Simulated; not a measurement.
Species: Mc I. Configuration: [Rn] 5f14 6d10 7s2 7p3 (a chosen configuration; the ground configuration is not known).

Method: Dirac Kohn-Sham, PBEsol, spin-unpolarised, spherical densities, point nucleus; open shells fill j = l - 1/2 first; computed with a radial shooting solver on a logarithmic mesh with Libxc functionals.

Energy parts (eV):
part                       energy
total                 -1393532.66
kinetic                2130611.61
electron-nucleus      -3994005.72
Hartree                 489894.74
exchange-correlation    -20033.29

Orbitals (lengths in bohr, moments of r in powers of bohr; <r^-3> diverges for s and p1/2):
1s1/2: occ. 2; eigenvalue (eV) -208132.8; <r^2> 0.0001249; <1/r> 209.3; <r> 0.009185; small-component weight 2.25e-01
2s1/2: occ. 2; eigenvalue (eV) -42901.83; <r^2> 0.001770; <1/r> 56.56; <r> 0.03776; small-component weight 5.60e-02
2p1/2: occ. 2; eigenvalue (eV) -41542.07; <r^2> 0.001134; <1/r> 55.99; <r> 0.02918; small-component weight 5.61e-02
2p3/2: occ. 4; eigenvalue (eV) -28789.47; <r^2> 0.002289; <1/r> 29.68; <r^-3> 82160; <r> 0.04326; small-component weight 4.11e-02
3s1/2: occ. 2; eigenvalue (eV) -11557.31; <r^2> 0.01185; <1/r> 19.39; <r> 0.1009; small-component weight 1.96e-02
3p1/2: occ. 2; eigenvalue (eV) -10966.68; <r^2> 0.01037; <1/r> 19.15; <r> 0.09339; small-component weight 1.96e-02
3p3/2: occ. 4; eigenvalue (eV) -7864.434; <r^2> 0.01639; <1/r> 12.14; <r^-3> 22630; <r> 0.1185; small-component weight 1.51e-02
3d3/2: occ. 4; eigenvalue (eV) -7067.110; <r^2> 0.01195; <1/r> 12.04; <r^-3> 4109; <r> 0.1008; small-component weight 1.50e-02
3d5/2: occ. 6; eigenvalue (eV) -6561.858; <r^2> 0.01345; <1/r> 11.09; <r^-3> 2665; <r> 0.1075; small-component weight 1.41e-02
4s1/2: occ. 2; eigenvalue (eV) -3347.535; <r^2> 0.05342; <1/r> 8.132; <r> 0.2170; small-component weight 7.69e-03
4p1/2: occ. 2; eigenvalue (eV) -3071.043; <r^2> 0.05195; <1/r> 7.963; <r> 0.2130; small-component weight 7.56e-03
4p3/2: occ. 4; eigenvalue (eV) -2178.979; <r^2> 0.07601; <1/r> 5.593; <r^-3> 6720; <r> 0.2585; small-component weight 5.84e-03
4d3/2: occ. 4; eigenvalue (eV) -1788.854; <r^2> 0.07176; <1/r> 5.427; <r^-3> 1200; <r> 0.2495; small-component weight 5.61e-03
4d5/2: occ. 6; eigenvalue (eV) -1650.893; <r^2> 0.07842; <1/r> 5.088; <r^-3> 748.5; <r> 0.2612; small-component weight 5.27e-03
4f5/2: occ. 6; eigenvalue (eV) -1139.864; <r^2> 0.06649; <1/r> 4.879; <r^-3> 205.5; <r> 0.2402; small-component weight 4.92e-03
4f7/2: occ. 8; eigenvalue (eV) -1098.912; <r^2> 0.06939; <1/r> 4.753; <r^-3> 185.0; <r> 0.2456; small-component weight 4.78e-03
5s1/2: occ. 2; eigenvalue (eV) -894.7995; <r^2> 0.2047; <1/r> 3.736; <r> 0.4275; small-component weight 2.96e-03
5p1/2: occ. 2; eigenvalue (eV) -772.6102; <r^2> 0.2126; <1/r> 3.600; <r> 0.4346; small-component weight 2.83e-03
5p3/2: occ. 4; eigenvalue (eV) -511.8052; <r^2> 0.3066; <1/r> 2.685; <r^-3> 1958; <r> 0.5226; small-component weight 2.13e-03
5d3/2: occ. 4; eigenvalue (eV) -345.6332; <r^2> 0.3416; <1/r> 2.486; <r^-3> 319.0; <r> 0.5491; small-component weight 1.88e-03
5d5/2: occ. 6; eigenvalue (eV) -309.8903; <r^2> 0.3734; <1/r> 2.346; <r^-3> 194.6; <r> 0.5743; small-component weight 1.75e-03
6s1/2: occ. 2; eigenvalue (eV) -175.2278; <r^2> 0.8221; <1/r> 1.677; <r> 0.8592; small-component weight 9.25e-04
6p1/2: occ. 2; eigenvalue (eV) -130.2389; <r^2> 0.9319; <1/r> 1.554; <r> 0.9131; small-component weight 8.19e-04
5f5/2: occ. 6; eigenvalue (eV) -112.1303; <r^2> 0.4900; <1/r> 1.996; <r^-3> 41.09; <r> 0.6507; small-component weight 1.32e-03
5f7/2: occ. 8; eigenvalue (eV) -104.2040; <r^2> 0.5134; <1/r> 1.943; <r^-3> 36.36; <r> 0.6660; small-component weight 1.27e-03
6p3/2: occ. 4; eigenvalue (eV) -72.1000; <r^2> 1.448; <1/r> 1.164; <r^-3> 408.7; <r> 1.138; small-component weight 5.40e-04
6d3/2: occ. 4; eigenvalue (eV) -22.3886; <r^2> 2.329; <1/r> 0.9148; <r^-3> 45.46; <r> 1.427; small-component weight 3.41e-04
6d5/2: occ. 6; eigenvalue (eV) -17.5061; <r^2> 2.701; <1/r> 0.8463; <r^-3> 25.79; <r> 1.533; small-component weight 2.96e-04
7s1/2: occ. 2; eigenvalue (eV) -17.1010; <r^2> 4.821; <1/r> 0.6316; <r> 2.070; small-component weight 1.62e-04
7p1/2: occ. 2; eigenvalue (eV) -7.4086; <r^2> 7.473; <1/r> 0.5067; <r> 2.552; small-component weight 1.03e-04
7p3/2: occ. 1; eigenvalue (eV) -2.5300; <r^2> 17.10; <1/r> 0.3315; <r^-3> 25.69; <r> 3.817; small-component weight 4.16e-05

The highest occupied level is 7p3/2 at -2.530 eV. The density falls to 0.001 e/bohr^3 at r = 4.68 bohr.

Time and hardware: the run behind this took 0.23 s of wall time on one thread (processor not recorded).
